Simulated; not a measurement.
One change: `C=C[Si@H](O)[Si@@H](O)Cl` becomes `C=C[SiH](O)[SiH2]O`.

PBE0-D4/def2-TZVP geometries, multiplicity 1. Each molecule was computed in one conformer, which needn't be the lowest.

```json
{"property": "HOMO–LUMO gap (PBE0/def2-TZVPP) / eV", "`C=C[Si@H](O)[Si@@H](O)Cl`": "6.69"}
{"property": "size of the dipole moment (ωB97M-V/def2-TZVPP) / D", "`C=C[Si@H](O)[Si@@H](O)Cl`": "1.22"}
{"property": "LUMO energy (B3LYP/def2-TZVPP) / eV", "`C=C[Si@H](O)[Si@@H](O)Cl`": "-1.06"}
{"property": "LUMO energy (PBE0/def2-TZVPP) / eV", "`C=C[Si@H](O)[Si@@H](O)Cl`": "-0.86"}
{"property": "LUMO energy (ωB97M-V/def2-TZVPP) / eV", "`C=C[Si@H](O)[Si@@H](O)Cl`": "1.03"}
{"property": "LUMO energy (PBE/def2-TZVPP) / eV", "`C=C[Si@H](O)[Si@@H](O)Cl`": "-1.81"}
```

Q: What does the change do to each property? (Estimate.)

A: The calculation gave: 
```
                                          property  `C=C[SiH](O)[SiH2]O`  shift
              HOMO–LUMO gap (PBE0/def2-TZVPP) / eV                  6.60  -0.09
size of the dipole moment (ωB97M-V/def2-TZVPP) / D                  1.14  -0.08
               LUMO energy (B3LYP/def2-TZVPP) / eV                 -0.98   0.08
                LUMO energy (PBE0/def2-TZVPP) / eV                 -0.77   0.09
             LUMO energy (ωB97M-V/def2-TZVPP) / eV                  0.99  -0.04
                 LUMO energy (PBE/def2-TZVPP) / eV                 -1.70   0.11
```

With PBE0 the HOMO rises by 0.17 eV and the LUMO rises by 0.09 eV, so the gap narrows by about 0.08 eV. PBE moves the HOMO by 0.15 eV and ωB97M-V by 0.16 eV. Dipoles are sizes alone; their direction can turn.

B3LYP here is the variant with VWN-RPA as its local correlation; programs differ in this.

Positive LUMOs are unbound, so they and the gaps depend on the basis.

Wall times of runs on species here (14 atoms): PBE0-D4/def2-TZVPP single point (2 runs), 1.9 to 2.2 s each; wB97M-V/def2-TZVPP single point (2 runs), 3.6 to 5.5 s each; PBE0-D4/def2-TZVP relaxation (2 runs), 37 to 40 s each. They ran on one NVIDIA H100 GPU, with 2 threads of AMD EPYC 7R13. The hosts and some GPUs were shared with other jobs. The program was a development build.
